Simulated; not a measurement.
Pu3+, 91 electrons, occupied as [Xe] 4f14 5d10 5f5 6s1 6p6 7s1 (not the ground configuration). Method: Dirac Kohn-Sham, BP86, spin-unpolarised, spherical densities, point nucleus; open shells fill j = l - 1/2 first; computed with a radial shooting solver on a logarithmic mesh with Libxc functionals.

Normalised radial functions P(r) = r R(r) (large component), r in bohr:

| r | 6p1/2 |
|---|---|
| 0.0007324 | 0.0097 |
| 0.001165 | 0.0146 |
| 0.001853 | 0.0224 |
| 0.00297 | 0.0354 |
| 0.004724 | 0.0566 |
| 0.007512 | 0.0900 |
| 0.01195 | 0.1359 |
| 0.019 | 0.1789 |
| 0.03046 | 0.1660 |
| 0.04845 | 0.0195 |
| 0.07706 | -0.2125 |
| 0.1226 | -0.1723 |
| 0.1965 | 0.2754 |
| 0.3125 | 0.1608 |
| 0.497 | -0.5049 |
| 0.7904 | 0.0293 |
| 1.267 | 0.9395 |
| 2.015 | 0.6392 |
| 3.205 | 0.1226 |
| 5.098 | 0.0048 |
| 8.173 | 0.0000 |

6p1/2: eigenvalue -60.216 eV, 4 radial nodes at r = 0.0504, 0.149, 0.347, 0.781 bohr, <r> = 1.53 bohr, 90 % of the charge inside 2.19 bohr.

The run behind this took 0.25 s (wall time) on one thread (processor not recorded).
